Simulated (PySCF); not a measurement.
**Question.** Give a PBE0/def2-SV(P) geometry of trimethyl phosphate, `COP(=O)(OC)OC`.

**Answer.** 
```xyz
17
C3H9O4P angstrom
C      2.305   -1.128    0.138
O      0.952   -1.030   -0.271
P     -0.011    0.053    0.411
O      0.085    0.177    1.880
O     -1.442   -0.360   -0.177
C     -2.172   -1.424    0.407
O      0.320    1.372   -0.433
C     -0.206    2.624   -0.030
H      2.905   -0.322   -0.318
H      2.388   -1.074    1.237
H      2.679   -2.102   -0.213
H     -1.767   -2.396    0.076
H     -3.213   -1.329    0.063
H     -2.140   -1.366    1.509
H     -0.135    2.747    1.064
H      0.392    3.402   -0.529
H     -1.260    2.718   -0.345
```

Orientation and origin are arbitrary. Atoms count from 1 in this order. Of the pairs four or more bonds apart, O4···H10 is among the closest relative to their van der Waals radii: 2.70 Å, 99 % of the sum of Bondi's values. All 3 C–O bonds measure 1.416 to 1.417 Å. The 4 O–P bonds span 1.478 Å (P3=O4, drawn double) to 1.601 Å (O2–P3, drawn single), a spread of 0.123 Å. P3 (phosphoryl phosphorus) is distorted tetrahedral (angles from 101.8° to 116.4°).

Bonds between heavy atoms (Å): C1–O2 1.417, O2–P3 1.601, P3=O4 1.478, P3–O5 1.601, O5–C6 1.416, P3–O7 1.600, O7–C8 1.417.

The calculation used PBE0/def2-SV(P) geometry optimisation, gas phase (PySCF).

No PBE0/def2-SV(P) frequencies stand behind this structure, so it isn't proved a minimum. One conformer, not necessarily the lowest (C1–O2–P3–O4 -44°, O2–P3–O5–C6 81°, O2–P3–O7–C8 -172°).

Run time: the PBE0/def2-SV(P) geometry optimisation behind this (17 atoms in its input) took 48 s of wall time on one thread of Intel Xeon Platinum 8488C, with a peak memory of 0.64 GiB. The host was shared with other jobs.
